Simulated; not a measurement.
Values are calculated unless marked as measured or tabulated.
All-electron atom: Bk LXXXIII in [Ne] 3s2 3p3. Level of theory: scalar-relativistic Kohn-Sham, PBEsol, spin-unpolarised, spherical densities, point nucleus (a radial shooting solver on a logarithmic mesh with Libxc functionals).

Unscreened Slater integrals over Kohn-Sham orbitals (eV).

\begin{tabular}{lr}
integral & value \\ \hline
F0(3p,3p) & 187.20 \\
F2(3p,3p) & 92.791 \\
F0(3p,3s) & 188.67 \\
G1(3p,3s) & 122.54 \\
F0(3p,2p) & 248.10 \\
F2(3p,2p) & 64.767 \\
G0(3p,2p) & 26.429 \\
G2(3p,2p) & 29.269 \\
F0(3p,2s) & 244.10 \\
G1(3p,2s) & 21.273 \\
F0(3s,3s) & 190.66 \\
F0(3s,2p) & 248.20 \\
G1(3s,2p) & 26.929 \\
F0(3s,2s) & 246.13 \\
G0(3s,2s) & 22.004 \\
F0(2p,2p) & 502.57 \\
F2(2p,2p) & 235.67 \\
F0(2p,2s) & 482.84 \\
G1(2p,2s) & 282.87 \\
F0(2s,2s) & 472.27 \\
\end{tabular}

Derived for the open shells (J is the average intra-shell exchange parameter used in DFT+U). 3p: J = F2/5 = 18.56 eV.

Cost: the calculation behind this needed 0.08 s (wall time) on one thread (processor not recorded).
